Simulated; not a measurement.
Values are calculated unless marked as measured or tabulated.
Task: Spin polarisation of the 2p1 shell in the nitrogen ion N2+. Start: [He] 2s2 2p(up 0.5, down 0.5); electrons of 2p are moved from spin down to spin up, other shells keep equal spins. Code: a radial shooting solver on a logarithmic mesh with Libxc functionals. Model: scalar-relativistic Kohn-Sham, BLYP, spin-polarised, spherical densities, finite nucleus; Fermi nuclear charge, rms radius of each element as measured or else 0.836 A^(1/3) + 0.57 fm. Estimate the energy gained and the exchange splitting at a moment of 0.75 Bohr magnetons.

Result: At moment 0.75 the spin-polarisation energy is -0.337 eV and the 2p exchange splitting 1.784 eV, that is 2.379 eV per Bohr magneton; E = -I m^2/4 would give I = 2.397 eV.

Cost: of two timed runs behind this, the shorter took 0.14 s of wall time and the longer 0.17 s, on one thread (processor not recorded).
